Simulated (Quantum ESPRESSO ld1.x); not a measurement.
Species: the nobelium ion No3+. Configuration: [Rn] 5f13.

Calculated with ld1.x of Quantum ESPRESSO 7.5: scalar-relativistic Kohn-Sham, BLYP, spin-unpolarised, spherical densities, point nucleus.

Energy parts (Ry):
| part | energy |
|---|---|
| total | -73184.349 |
| kinetic | 91097.275 |
| electron-nucleus | -189726.637 |
| Hartree | 26590.267 |
| exchange-correlation | -1145.255 |

Orbitals (lengths in bohr, moments of r in powers of bohr; r(max) is where P^2 peaks):
\begin{tabular}{lrrrrr}
orbital & occ. & eigenvalue (Ry) & r(max) & <1/r> & <r^4> \\ \hline
1s & 2 & -11062.9 & 0.006595 & 151.4 & 1.093e-07 \\
2s & 2 & -2157.14 & 0.04071 & 35.68 & 0.00001417 \\
2p & 6 & -1711.62 & 0.03612 & 27.63 & 0.00001473 \\
3s & 2 & -563.323 & 0.1163 & 12.96 & 0.0004997 \\
3p & 6 & -442.678 & 0.1221 & 10.75 & 0.0006588 \\
3d & 10 & -355.688 & 0.1004 & 9.832 & 0.0005177 \\
4s & 2 & -153.242 & 0.2580 & 5.675 & 0.009612 \\
4p & 6 & -114.092 & 0.2815 & 4.813 & 0.01431 \\
4d & 10 & -80.9421 & 0.2840 & 4.337 & 0.01752 \\
4f & 14 & -47.8483 & 0.2421 & 3.996 & 0.01738 \\
5s & 2 & -37.1870 & 0.5226 & 2.638 & 0.1529 \\
5p & 6 & -24.5635 & 0.5883 & 2.219 & 0.2655 \\
5d & 10 & -13.0938 & 0.6540 & 1.868 & 0.5042 \\
6s & 2 & -6.92946 & 1.089 & 1.120 & 3.596 \\
6p & 6 & -4.00349 & 1.333 & 0.8558 & 9.774 \\
5f & 13 & -2.68035 & 0.7804 & 1.318 & 3.088 \\
\end{tabular}

The highest occupied level is 5f at -36.468 eV. The density falls to 0.001 e/bohr^3 at r = 3.26 bohr.

The calculation behind this took 0.86 s on one thread of Intel Xeon at 2.6 GHz. The host was shared with other jobs.
